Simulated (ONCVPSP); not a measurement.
**Which change was made? (Np, ONCV)**

* Element: Np (Z = 93)
* Generator: ONCVPSP 4.0.1
* Type: optimised norm-conserving Vanderbilt (ONCV)
* Functional: PBE
* Relativity: non-relativistic
* Frozen core: [Xe] 4f14 5d10
* Valence charge: 15
* Reference configuration: 5f5 6s2 6p6 7s2
* Partial waves: 6s+7s: rc 3.10 bohr, ncon 4, nbas 7, qcut 4.3 1/bohr, 2 projectors; 6p: rc 2.00 bohr, ncon 3, nbas 7, qcut 4.8 1/bohr, 1 projector; d scattering state at 0.12 Ha: rc 2.85 bohr, ncon 4, nbas 8, qcut 3.2 1/bohr, 2 projectors, debl 3.8 Ha; 5f: rc 1.05 bohr, ncon 4, nbas 9, qcut 12.4 1/bohr, local
* Local potential: the f channel
* Core correction: Teter function, fcfact 5.75, rcfact 1.35

In the d channel the program set the typed energies aside and used 0.050, 3.850 Ha.

Cutoffs, loose and tight: the cutoffs (Ha) at which the residual kinetic energy of the hardest occupied pseudo-wave falls to 1 and 0.1 mHa per electron. They do not see the model core or the augmentation charge, which bear on the density cutoff. Test errors are all-electron minus pseudo excitation energies from the reference, over the configurations 5f4 6s2 6p6 6d1 7s2; 5f4 6s2 6p6 6d1 7s1; 5f4 6s2 6p6 6d1 7s0; 5f3 6s2 6p6 7s0; variants that change the core or the reference have their own tests.

The base gives: outcome: generated, projector energies reset by the program; cutoff, loose: 67 Ha; cutoff, tight: 81 Ha; bound ghosts: s, p; GHOST(+) flags above zero: s, d; largest test error (meV): -122.

(1) After one change the result is: outcome: generated, projector energies reset by the program; cutoff, loose: 780 Ha; cutoff, tight: 1133 Ha; bound ghosts: s, p, d; GHOST(+) flags above zero: d; largest test error (meV): +179. Which change was it?
A. all radii but the core radius scaled by about 1.32 (s 4.10, p 2.64, d 3.76, f 1.38 bohr)
B. p: nproj 2
C. f: rc 0.68
D. reference 5f3.5 6s2 6p6 6d1.5 7s2; wave d scattering state at 0.12 Ha: rc 2.85 bohr, ncon 4, nbas 8, qcut 3.2 1/bohr, 2 projectors, debl 3.8 Ha becomes 6d: rc 2.85 bohr, ncon 4, nbas 8, qcut 3.2 1/bohr, 2 projectors, debl 3.8 Ha

Answers

(1) C. The others give: reference 5f3.5 6s2 6p6 6d1.5 7s2; wave d scattering state at 0.12 Ha: rc 2.85 bohr, ncon 4, nbas 8, qcut 3.2 1/bohr, 2 projectors, debl 3.8 Ha becomes 6d: rc 2.85 bohr, ncon 4, nbas 8, qcut 3.2 1/bohr, 2 projectors, debl 3.8 Ha → outcome: generated; cutoff, loose: 68 Ha; cutoff, tight: 83 Ha; bound ghosts: s, p; GHOST(+) flags above zero: s, d; largest test error (meV): -20 | all radii but the core radius scaled by about 1.32 (s 4.10, p 2.64, d 3.76, f 1.38 bohr) → outcome: generated, projector energies reset by the program; cutoff, loose: 56 Ha; cutoff, tight: 64 Ha; bound ghosts: s, p, d; GHOST(+) flags above zero: s, d; largest test error (meV): +305 | p: nproj 2 → outcome: generated, projector energies reset by the program; cutoff, loose: 67 Ha; cutoff, tight: 81 Ha; bound ghosts: s, p; GHOST(+) flags above zero: s, d; largest test error (meV): -198.

Time and hardware: 5 timed runs behind this took 7.9 to 9 s of wall time each (median 8.6 s), on one thread (processor not recorded).
